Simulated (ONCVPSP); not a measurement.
# Pseudopotential generation for W: ONCV, LDA (Perdew-Wang 92), scalar-relativistic.

tungsten (W), optimised norm-conserving Vanderbilt (ONCV), made with ONCVPSP 4.0.1 (LDA (Perdew-Wang 92), scalar-relativistic). Core [Kr] 4d10 4f14, reference 5s2 5p6 5d4 6s1.5 6p0.5. Waves: 5s+6s: rc 1.80 bohr, ncon 4, nbas 7, qcut 8.7 1/bohr, 2 projectors; 5p+6p: rc 2.35 bohr, ncon 4, nbas 7, qcut 7.2 1/bohr, 3 projectors, debl 3.9 Ha; 5d: rc 2.20 bohr, ncon 4, nbas 8, qcut 5.9 1/bohr, local. Local part: the d channel. Core correction: none.

All-electron outer shells of the reference configuration (LDA (PZ), scalar-relativistic, ld1.x):

| shell | level (eV) | outermost node (bohr) | outermost maximum (bohr) |
| --- | --- | --- | --- |
| 4d | -239.08 | 0.22 | 0.45 |
| 5s | -80.12 | 0.53 | 0.96 |
| 5p | -44.21 | 0.57 | 1.09 |
| 4f | -34.29 | – | 0.43 |
| 6s | -6.47 | 1.28 | 2.61 |
| 5d | -5.42 | 0.63 | 1.50 |
| 6p | -1.90 | 1.53 | 3.65 |

Problem. Is a potential produced?

Solution. No. ONCVPSP 4.0.1 stopped with "test_data: rc < rc(lloc) for l = 0. Not allowed.": the input breaks a rule of the program: no channel may have a smaller radius than the local channel.

Cost: the ONCVPSP run behind this lasted 0.01 s of wall time on one thread (processor not recorded).
